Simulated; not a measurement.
Basis sets compared for nido-2,3-C2B4H8 (SiH3 for H, site c on C) (C2H10B4Si). Charge 0, multiplicity 1. Geometry PBE-D4/def2-SVP. The program on 4 threads of Arm Neoverse V1 on a shared host; times are rough, and most runs start from earlier orbitals.

```
atom   x (Å)   y (Å)   z (Å)
  B1  -1.053  -1.615  -0.188
  B2   0.406   0.552  -1.091
  B3  -0.833  -0.608  -1.655
  B4  -1.035   0.175  -0.108
  C5  -0.112  -0.969   0.834
  C6   0.645   0.170   0.383
 Si7   1.524   1.343   1.577
  H8  -0.232  -1.138   1.918
  H9  -1.951  -2.398   0.006
 H10   0.729   1.565  -1.662
 H11  -1.500  -0.579  -2.659
 H12  -1.902   0.915   0.284
 H13   1.394   2.763   1.105
 H14   2.981   0.971   1.620
 H15   0.948   1.205   2.963
 H16  -0.490  -1.890  -1.366
 H17   0.480  -0.461  -1.962
```

Another isomer (singlet) lies 0.04 eV lower at PBE0-D4/def2-TZVP; other spin states weren't run for this one.

Binding counts from free atoms (B doublet, C triplet, Si triplet, H doublet) in the same basis, without a counterpoise term.

```
           level  functions  energy (Eh)  HOMO (eV)  LUMO (eV)  binding per atom (eV)  wall time
 PBE-D4/def2-SVP        152    -470.4806      -6.52      -1.74                   4.07      1.9 s
PBE0-D4/def2-SVP        152    -470.5585      -7.58      -0.84                   4.04      2.6 s
```

Question: Estimate the rows for PBE-D4/def2-TZVP (with forces), PBE0-D4/def2-TZVP.

Answer: 
```csv
level,functions,energy (Eh),HOMO (eV),LUMO (eV),binding per atom (eV),wall time
PBE-D4/def2-TZVP (with forces),283,-470.7690,-6.56,-1.83,4.03,5 s
PBE0-D4/def2-TZVP,283,-470.8411,-7.57,-0.91,4.00,7 s
```
